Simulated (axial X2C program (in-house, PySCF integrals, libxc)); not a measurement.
**ThN: properties at the nuclei**

Computed with an in-house all-electron X2C program for linear molecules (integrals from PySCF): two-component X2C with atomic mean-field Coulomb and Gaunt terms, Gaussian nuclei, basis Th dyall-cv3z, N dyall-av3z with contracted cores.

R = 1.801 Å (near the PBE0 minimum at charge 0 of the determinant lowest at the starting distance; the state shown can have its own minimum elsewhere).

Determinant lowest in the PBE0 search, Ω = 1/2 (⟨Sz⟩ = 0.50, ⟨Lz⟩ = 0.00 at PBE0), spin on the atoms Th 0.52, N -0.02:

```
level  Eeff magnitude (GV/cm)  Ws magnitude Th (kHz)  A∥/gI Th (MHz)  qzz Th (a.u.)  A∥/gI N (MHz)  qzz N (a.u.)  μ (D)
 PBE0                    94.8                    271           16800          -3.67           29.1         -0.39  -5.26
   HF                     120                    343           14300          -1.11          -9.59         -0.43  -5.52
B3LYP                      91                    260           17100          -3.97           36.8         -0.37  -5.45
 BP86                    84.6                    242           16700          -4.51           35.4         -0.36  -5.11
TPSSh                    91.1                    260           16600          -3.87             29         -0.38  -5.07
```

Determinant 1.12 eV from it at PBE0 and this distance, Ω = 3/2 (⟨Sz⟩ = -0.49, ⟨Lz⟩ = 1.99 at PBE0), spin on the atoms Th -0.54, N 0.04:

| level | Eeff magnitude (GV/cm) | Ws magnitude Th (kHz) | A∥/gI Th (MHz) | qzz Th (a.u.) | A∥/gI N (MHz) | qzz N (a.u.) | μ (D) |
| --- | --- | --- | --- | --- | --- | --- | --- |
| PBE0 | 6.02 | 5.39 | 1320 | 1.18 | 5.87 | -0.30 | -7.22 |
| HF | 22 | 21 | 1740 | 4.69 | 18.6 | -0.30 | -8.57 |
| B3LYP | 3.56 | 2.91 | 1130 | 0.66 | 4.63 | -0.28 | -7.18 |
| BP86 | 3.88 | 3.2 | 1430 | -0.13 | 6.99 | -0.25 | -6.60 |
| TPSSh | 3.87 | 3.3 | 1360 | 0.86 | 5.6 | -0.29 | -6.98 |

Eeff is the effective electric field on the electron electric dipole moment in this Ω state and Ws the scalar–pseudoscalar constant of the nucleus named (defined with the proton number Z and per Ω); A∥ (defined per Ω) follows by multiplying with gI = μI/(I μN); qzz is the electric field gradient, eQq0 = 234.96 MHz × Q/barn × qzz; μ is positive if the N end (last atom) is positive. The operators were transformed with the bare-nucleus X2C matrices; with these basis sets, hyperfine constants and field gradients can be off by tens of per cent, and where levels differ in sign neither size nor sign is settled.

With Q(14N) = 0.02044 barn (Q from Pyykkö, Mol. Phys. 2018), turn the PBE0 values of the first state into constants in MHz.

eQq0(14N) = 234.96 × (0.02044) × (-0.39) = -1.87 MHz.

Each state is one determinant with collinear spin. Unrestricted Hartree–Fock can overshoot spin polarisation at the nuclei. Where Eeff spreads by more than a factor of two the levels disagree and none is to be relied on. The search compared states at one distance, so a state with another bond length can lie lower. Where a field gradient or hyperfine factor spreads by more than a factor of two over the levels, a constant derived from it is not to be relied on. PBE0 term energies can be off by some tenths of an eV.

Two timed runs behind this (inputs of 2 atoms) took 18 s of wall time each, on one thread of Arm Neoverse N1. The hosts were shared with other jobs, which can slow a run.
